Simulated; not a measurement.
Geometry optimisation, DFT PBE, scalar-relativistic, plane waves, PAW.

Input file:

```yaml
crystal:
  lattice:
    - [11.518769, 0.0, 0.0]
    - [3.83959, 6.650365, 0.0]
    - [0.0, 0.0, 20.128765]
  atoms:
    - { symbol: H, position: [0.1111111, 0.1666667, 0.0496801] }
    - { symbol: H, position: [0.4444444, 0.1666667, 0.0496801] }
    - { symbol: H, position: [0.7777778, 0.1666667, 0.0496801] }
    - { symbol: H, position: [0.1111111, 0.6666667, 0.0496801] }
    - { symbol: H, position: [0.4444444, 0.6666667, 0.0496801] }
    - { symbol: H, position: [0.7777778, 0.6666667, 0.0496801] }
    - { symbol: Si, position: [0.1111111, 0.1666667, 0.1242004] }
    - { symbol: Si, position: [0.4444444, 0.1666667, 0.1242004] }
    - { symbol: Si, position: [0.7777778, 0.1666667, 0.1242004] }
    - { symbol: Si, position: [0.1111111, 0.6666667, 0.1242004] }
    - { symbol: Si, position: [0.4444444, 0.6666667, 0.1242004] }
    - { symbol: Si, position: [0.7777778, 0.6666667, 0.1242004] }
    - { symbol: Si, position: [-0.1111111, 0.3333333, 0.1631373] }
    - { symbol: Si, position: [0.2222222, 0.3333333, 0.1631373] }
    - { symbol: Si, position: [0.5555556, 0.3333333, 0.1631373] }
    - { symbol: Si, position: [-0.1111111, 0.8333333, 0.1631373] }
    - { symbol: Si, position: [0.2222222, 0.8333333, 0.1631373] }
    - { symbol: Si, position: [0.5555556, 0.8333333, 0.1631373] }
    - { symbol: Si, position: [-0.1111111, 0.3333333, 0.2799482] }
    - { symbol: Si, position: [0.2222222, 0.3333333, 0.2799482] }
    - { symbol: Si, position: [0.5555556, 0.3333333, 0.2799482] }
    - { symbol: Si, position: [-0.1111111, 0.8333333, 0.2799482] }
    - { symbol: Si, position: [0.2222222, 0.8333333, 0.2799482] }
    - { symbol: Si, position: [0.5555556, 0.8333333, 0.2799482] }
    - { symbol: Si, position: [0.0, 0.0, 0.3188852] }
    - { symbol: Si, position: [0.3333333, 0.0, 0.3188852] }
    - { symbol: Si, position: [0.6666667, 0.0, 0.3188852] }
    - { symbol: Si, position: [0.0, 0.5, 0.3188852] }
    - { symbol: Si, position: [0.3333333, 0.5, 0.3188852] }
    - { symbol: Si, position: [0.6666667, 0.5, 0.3188852] }
    - { symbol: F, position: [0.3333333, 0.0, 0.4038382] }
    - { symbol: F, position: [0.6666667, 0.0, 0.4038382] }
    - { symbol: F, position: [0.0, 0.5, 0.4038382] }
    - { symbol: F, position: [0.3333333, 0.5, 0.4038382] }
    - { symbol: F, position: [0.6666667, 0.5, 0.4038382] }
    - { symbol: Hf, position: [0.0107285, 0.3136859, 0.5002177], spin: 1.0 }
magnetization:
  spin_polarized: true
basis:
  ecutwfc: 420.0
kpoints:
  mp_grid: { grid: [1, 2, 1] }
hamiltonian:
  xc: pbe
  pseudopotentials: { kind: paw, paw: { folder: soft_1 } }
scf:
  occupations: { method: fermi_dirac, width: 0.05 }
  lower_state_search: "off"
relax:
  f_tol: 0.03
  max_steps: 60
  adjacent_minimum: "off"
  constraints: [{ sites: [0, 1, 2, 3, 4, 5, 6, 7, 8, 9, 10, 11] }]
```

Launched with:

```bash
$ dft run input.yaml --threads 4 --pin off --max-ram 10240MiB --backend cpu --events-out ev --progress --plain --runs-dir out
```

Q: Where does it end, and by what steps?

A: The forces met the threshold. Limits of this set-up: coarse k mesh, thin slab, slab without dipole correction, a typed lattice constant that wasn't relaxed here. After 31 steps the energy has fallen by 5.830 eV; F33 moved furthest, 2.67 Å. Parted: Si28–F33 (1.71 → 3.86 Å). Joined: Si19–Hf36 (4.63 → 2.75 Å), Si25–Hf36 (4.41 → 2.64 Å), Si28–Hf36 (3.90 → 2.62 Å), Si30–Hf36 (5.04 → 3.17 Å), F35–Hf36 (3.98 → 2.10 Å).

```tsv
step	energy less start (eV)	largest force component (eV/Å)	accepted
0	0.0000	1.696	yes
2	-0.9554	0.871	yes
4	-1.4051	0.800	yes
6	-1.9802	1.447	yes
8	-2.5157	0.662	yes
10	-2.8731	0.389	yes
12	-3.3457	1.218	yes
14	-4.0389	1.132	yes
16	-4.6792	0.650	yes
18	-5.1867	0.577	yes
20	-5.4806	0.466	yes
22	-5.6593	0.293	yes
24	-5.7691	0.175	yes
26	-5.8233	0.072	yes
28	-5.8285	0.045	yes
30	-5.8291	0.055	no
31	-5.8303	0.011	yes
```

```xyz
36
Lattice="11.5188 0.0000 0.0000 3.8396 6.6504 0.0000 0.0000 0.0000 20.1288" Properties=species:S:1:pos:R:3
H 1.920 1.108 1.000
H 5.759 1.108 1.000
H 9.599 1.108 1.000
H 3.840 4.434 1.000
H 7.679 4.434 1.000
H 11.519 4.434 1.000
Si 1.920 1.108 2.500
Si 5.759 1.108 2.500
Si 9.599 1.108 2.500
Si 3.840 4.434 2.500
Si 7.679 4.434 2.500
Si 11.519 4.434 2.500
Si -0.005 2.219 3.154
Si 3.837 2.221 3.285
Si 7.678 2.218 3.259
Si 1.923 5.542 3.318
Si 5.750 5.545 3.280
Si 9.598 5.541 3.251
Si 0.051 2.180 5.438
Si 3.762 2.245 5.660
Si 7.605 2.196 5.623
Si 1.935 5.510 5.721
Si 5.690 5.599 5.644
Si 9.585 5.588 5.614
Si -0.027 0.067 6.553
Si 3.799 0.019 6.388
Si 7.672 -0.015 6.398
Si 1.832 3.299 6.587
Si 5.694 3.366 6.378
Si 9.607 3.308 6.058
F 3.818 -0.021 8.021
F 7.647 0.003 8.037
F 0.701 1.811 9.962
F 5.727 3.347 8.012
F 9.816 3.146 7.920
Hf 0.114 2.135 8.188
```

Whether the end is a true minimum wasn't checked by a vibrational analysis.

Time of the run: 16 min on 4 threads of Arm Neoverse V2, on a shared host, peak memory 3.9 GiB.
